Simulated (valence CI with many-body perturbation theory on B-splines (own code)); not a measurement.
Sensitivity of CI+MBPT for Mt78+

Calculated by relativistic CI+MBPT: three valence electrons over a frozen Dirac-Fock core [Ar] 3d10, radial functions for each j: 6 s, 6 p, 5 d, 3 f, 1 g, with the one-electron correlation potential Σ1 (screened to all orders), the two-electron term Σ2, the three-electron term Σ3, Breit, model QED; selected single and double excitations, second order for the rest, scaled by the run's own slope (own B-spline code, finite nucleus).

No measured spectrum was set against this ion. As an estimate, large intervals hold to a few tenths of a per cent, small ones and those within an open d or f shell to about a per cent.

The reference run has the lowest level (4s^2 4p1/2) J=1/2 and an ionisation energy of 7149.54 eV. Its largest variational space holds 2987 state functions.

Levels are named by their leading jj configuration (3d3/2^4 stands for four electrons in 3d with j = 3/2), which in mixed levels can hold well under half, so a name can repeat and another be missing. Letters in brackets count levels of one name in rising energy.

Changed runs:
A. highest l with Σ1, explicit Σ2 and valence Breit (higher l get mean screening factors) 3 → 0
B. highest l in the core sums 6 → 3
C. scale of Σ1 1 → 0.9
D. scale of Σ1 1 → 0 (bad on purpose)

Excitation energies of the reference run in cm⁻¹, and shifts in cm⁻¹:

| Level | Reference | A | B | C | D |
| --- | --- | --- | --- | --- | --- |
| (4s 4p1/2^2) J=1/2 | 1630650 | -13646 | -207 | +238 | +2382 |
| (4s^2 4p3/2) J=3/2 | 6620420 | -5031 | +1619 | -671 | -6706 |
| (4s 4p1/2 4p3/2) J=3/2 [a] | 8043650 | -23282 | +1234 | -431 | -4309 |
| (4s 4p1/2 4p3/2) J=5/2 | 8169890 | -17061 | +1407 | -432 | -4322 |
| (4s 4p1/2 4p3/2) J=3/2 [b] | 8323160 | -13463 | +1324 | -426 | -4259 |
| (4s 4p1/2 4p3/2) J=1/2 | 8348310 | -11436 | +1178 | -435 | -4348 |
| (4s^2 4d3/2) J=3/2 | 9010670 | +5967 | +755 | -290 | -2899 |
| (4p1/2^2 4p3/2) J=3/2 | 9945990 | +5674 | +986 | -189 | -1893 |
| (4s^2 4d5/2) J=5/2 | 10204300 | +2909 | +1623 | -514 | -5140 |
| (4s 4p1/2 4d3/2) J=3/2 [a] | 10310500 | -19545 | +621 | -42 | -418 |
| (4s 4p1/2 4d3/2) J=5/2 | 10434300 | -14769 | +817 | -41 | -412 |
| (4s 4p1/2 4d3/2) J=1/2 | 10616000 | -9002 | +477 | -44 | -442 |
| Ionisation energy (eV) | 7149.54 | +6.41 | +0.76 | -0.27 | -2.67 |

Time and hardware: 5 timed runs behind this took 9.5 to 18 s of wall time each (median 18 s), on one thread of Arm Neoverse V2. The hosts were shared with other jobs, which can slow a run.
